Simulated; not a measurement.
Reactions of AlGaH$_{8}$Si$_{2}$, SMILES `[AlH2][SiH2][SiH2][GaH2]`.

Computed with an electronic-structure code on PBE0-D4/def2-TZVP structures; ΔE is electronic, products minus reactants. CCSD(T)/CBS adds triple-zeta CCSD(T) − MP2 to the extrapolated MP2 energy (def2 sets, frozen cores). This one scheme is used for every species, atoms too. DFT in def2-TZVPP. B3LYP here is the variant with VWN-RPA as its local correlation; programs differ in this. No spin–orbit coupling; open shells (•) take unrestricted orbitals. Spin–orbit coupling would lower the free atoms: a little for Al, Si; clearly for Ga. Bonds to Ga are less sure, by a few kJ/mol each and by 10 to 20 or more in all where they break to atoms, as the def2 sets lack core-valence functions. Scalar relativity is left out up to krypton. One conformer a species, not always the lowest. Close contacts that the SMILES don't draw, and that count in the energies: Al···F 2.00 Å in `FC[S][AlH2]`; Al···F 1.96 Å in `[F][AlH][SiH2][SiH2][AlH2]`; H···Ga 2.03 Å in `[SiH3]CC[SiH2][SiH2][GaH2]`.

| reaction | CCSD/CBS(def2) (eV) | B3LYP-D4 (eV) | PBE0-D4 (eV) | ωB97X-V (eV) | CCSD(T)/CBS(def2) (eV) |
| --- | --- | --- | --- | --- | --- |
| `[AlH2][SiH2][SiH2][GaH2]` → Al• + Ga• + 8 H• + 2 Si• | 31.55 | 31.54 | 31.27 | 32.11 | 31.83 |
| `[AlH2][SiH2][SiH2][GaH2]` + `FCS` → `FC[S][AlH2]` + `[SiH3][SiH2][GaH2]` | -1.11 | -1.03 | -0.95 | -1.11 | -1.12 |
| `[AlH2][SiH2][SiH2][GaH2]` + `[F][AlH2]` → `[F][AlH][SiH2][SiH2][AlH2]` + `[GaH3]` | -0.37 | -0.35 | -0.44 | -0.45 | -0.39 |
| `[AlH2][SiH2][SiH2][GaH2]` + `CC[SiH3]` → `[SiH3]CC[SiH2][SiH2][GaH2]` + `[AlH3]` | 0.12 | 0.09 | 0.15 | 0.09 | 0.07 |
| `[AlH2][SiH2][SiH2][GaH2]` + CH₃NH₂ → `CN[SiH2][GaH2]` + `[AlH2][SiH3]` | -0.18 | -0.16 | 0.00 | -0.19 | -0.14 |
| `[AlH2][SiH2][SiH2][GaH2]` + `BC` → `CB[SiH2][SiH2][AlH2]` + `[GaH3]` | 0.44 | 0.42 | 0.37 | 0.34 | 0.41 |
| `[AlH2][SiH2][SiH2][GaH2]` + `N#CN[SiH2]O` → `O[SiH2]N[SiH2][AlH2]` + `N#C[SiH2][GaH2]` | -1.09 | -0.91 | -0.71 | -0.96 | -1.05 |
| `[AlH2][SiH2][SiH2][GaH2]` + NH₃ → `[NH2][GaH2]` + `[AlH2][SiH2][SiH3]` | -0.30 | -0.24 | -0.13 | -0.31 | -0.28 |
| `[AlH2][SiH2][SiH2][GaH2]` + `[GaH3]` → `[GaH2][GaH2]` + `[AlH2][SiH2][SiH3]` | -0.17 | -0.13 | -0.08 | -0.12 | -0.14 |
| `[AlH2][SiH2][SiH2][GaH2]` + H₂ → `[AlH2][SiH2][SiH3]` + `[GaH3]` | 0.09 | 0.13 | 0.19 | 0.04 | 0.15 |

Largest T1 diagnostic: 0.018, for Al•.

Wall times of runs on species here (2 to 19 atoms): PBE0-D4/def2-TZVPP single point (23 runs), 0.05 to 6 s each on 2 to 4 threads, plus one NVIDIA H100 GPU for one of the runs; wB97X-V/def2-TZVPP single point (23 runs), 0.15 to 14 s each on 2 to 4 threads, plus one NVIDIA H100 GPU for one of the runs; PBE0-D4/def2-TZVP relaxation (23 runs), 0.15 s to 3.2 min each on 2 to 4 threads, plus one NVIDIA H100 GPU for 2 of the runs; PBE0-D4/def2-TZVP vibrational analysis (21 runs), 0.15 s to 5.3 min each on 2 to 4 threads, plus one NVIDIA H100 GPU for one of the runs. They ran on various AMD EPYC, Arm Neoverse and Intel Xeon processors (where recorded). Some hosts and some GPUs were shared, and the program was a development build.
